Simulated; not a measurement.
A set of 12 reactions (substitution), with CCSD(T)/CBS values in kJ/mol:

```csv
reaction,ΔE
`O=C[SiH2]BO` + CH₃NH₂ → `CNC=O` + `OB[SiH3]`,-56.3
`C=COCC` + `C[SiH2][TeH]` → `C=C[Te][SiH2]C` + `CCO`,-10.4
`C=COCC` + `N[CH2][GeH3]` → `CN[CH2][GeH3]` + `C=COC`,37.8
`CCB(Cl)Cl` + `N[AsH2]` → `CC[AsH]N` + `ClBCl`,26.4
`O[SiH2]/C=C\[SiH](O)O` + H₂Se → `O[SiH2]/C=C/[SeH]` + `O[SiH2]O`,39.9
`N#COCN` + `[AlH2][SH]` → `NC[S][AlH2]` + `N#CO`,20.5
`FC[SiH](F)F` + `[CH3][AlH][SH]` → `[CH3][AlH][S]CF` + `F[SiH2]F`,32.2
`C[O][Al]([F])[Cl]` + `O[SiH](O)S` → `CO[SiH](O)S` + `[OH][Al]([F])[Cl]`,-5.9
`CCC(=O)CC(=O)CC` + H₂S → `CCC(=O)S` + `CCC(C)=O`,-11.7
`CO[SiH2][SeH]` + `CSCO` → `COCSC` + `O[SiH2][SeH]`,-17.9
`O=CC([SiH3])[SeH]` + `OCF` → `O=COCF` + `[SiH3]C[SeH]`,-29.1
`FCCCl` + `CCO` → `CCOCCF` + HCl,9.1
```

Gas-phase electronic energies from the program, PBE0-D4/def2-TZVP geometries. CCSD(T)/CBS adds triple-zeta CCSD(T) − MP2 to the extrapolated MP2 energy (def2 sets, frozen cores). This one scheme is used for every species. Double bonds are as drawn, so ΔE can hold a change between cis and trans. DFT in def2-TZVPP. B3LYP here is the variant with VWN-RPA as its local correlation; programs differ in this. def2 core potentials past Kr. For As, Ge, Se, Te outer-core shells are correlated without core-valence functions, which leaves a few kJ/mol of doubt a bond. Scalar relativity is left out up to krypton. Each species was taken in one conformer, which may not be the lowest.

Problem. Give the mean, mean absolute and largest difference (level minus CCSD(T)/CBS, kJ/mol) for: r2SCAN-D4, B3LYP-D4, ωB97M-V, PBE0, B3LYP, HF/def2-TZVPP, SCS-MP2/def2-TZVPP, CCSD/def2-TZVPP, CCSD(T)/def2-TZVPP, HF/def2-QZVPP, MP2/def2-QZVPP, SCS-MP2/def2-QZVPP, MP2/CBS(def2), CCSD/CBS(def2). (Estimate.)

Solution. The calculation gave: 
```tsv
level	mean	mean absolute	largest
r2SCAN-D4	-0.1	6.0	-17.1
B3LYP-D4	0.1	4.7	11.0
ωB97M-V	1.6	3.9	12.6
PBE0	-0.5	6.0	-15.6
B3LYP	-0.7	7.4	15.6
HF/def2-TZVPP	-0.1	9.9	-24.7
SCS-MP2/def2-TZVPP	-2.1	3.0	-9.5
CCSD/def2-TZVPP	0.4	3.4	7.1
CCSD(T)/def2-TZVPP	-0.1	2.4	5.4
HF/def2-QZVPP	-0.2	9.9	-24.9
MP2/def2-QZVPP	-2.3	3.2	-7.8
SCS-MP2/def2-QZVPP	-2.1	2.6	-9.3
MP2/CBS(def2)	-2.2	3.8	-7.7
CCSD/CBS(def2)	0.5	1.3	2.5
```

The largest T1 diagnostic in the set is 0.017, for `O=C[SiH2]BO` (customary mark 0.02).

CCSD(T)/CBS is a level of theory with its own doubt, and the functionals carry their triple-zeta basis error, so these figures describe this set and don't rank the functionals.

Wall times of runs on species here (2 to 21 atoms): PBE0-D4/def2-TZVPP single point (46 runs), 0.2 to 7.5 s each on 2 to 8 threads, plus one NVIDIA H100 GPU for 3 of the runs; B97M-V/def2-TZVPP single point (35 runs), 0.55 to 14 s each on 2 to 8 threads, plus one NVIDIA H100 GPU for 2 of the runs; MP2/def2-QZVPP single point (34 runs), 4.3 to 53 s each on 2 to 8 threads, plus one NVIDIA H100 GPU for 3 of the runs; PBE0-D4/def2-TZVP vibrational analysis (34 runs), 1.5 s to 4.3 min each on 2 to 8 threads, plus one NVIDIA H100 GPU for one of the runs. They ran on various AMD EPYC, Arm Neoverse and Intel Xeon processors (where recorded). Some hosts and some GPUs were shared, and the program was a development build.
